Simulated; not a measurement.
Results of a calculation; reference values are marked as such.
Species: Fm II. Configuration: [Rn] 5f12 7s1 (the NIST ground configuration). Code: a radial shooting solver on a logarithmic mesh with Libxc functionals. Model: Dirac Kohn-Sham, BLYP, spin-unpolarised, spherical densities, finite nucleus; open shells fill j = l - 1/2 first; Fermi nuclear charge, rms radius 5.89 fm (estimated from 0.836 A^(1/3) + 0.57 fm).

Radial electron density D(r) = 4 pi r^2 rho(r):

```
   r/bohr * D(r) (the largest magnitude, 198, reaches the edge; | marks zero)
0.0005871 |    *
0.0008085 |       *
 0.001105 |          *
 0.001521 |               *
 0.002095 |                      *
 0.002885 |                             *
 0.003941 |                                    *
 0.005428 |                                          *
 0.007474 |                                             *
  0.01029 |                                          *
  0.01406 |                                       *
  0.01937 |                                        *
  0.02667 |                                                *
  0.03673 |                                                      *
  0.05017 |                                                 *
   0.0691 |                                            *
  0.09515 |                                                    *
    0.131 |                                               *
    0.179 |                                  *
   0.2465 |                                        *
   0.3395 |                            *
   0.4675 |              *
   0.6387 |             *
   0.8796 |        *
    1.211 |    *
    1.668 | *
    2.279 |*
    3.138 *
    4.322 *
    5.952 *
    8.131 *
```

D(r) has 4 maxima, at r = 0.00747, 0.0370, 0.105, 0.255 bohr, and minima at 0.0160, 0.0653, 0.183 bohr, inside which lie 2.12, 10.78, 30.26 electrons.

The calculation behind this took 0.18 s (wall time) on one thread (processor not recorded).
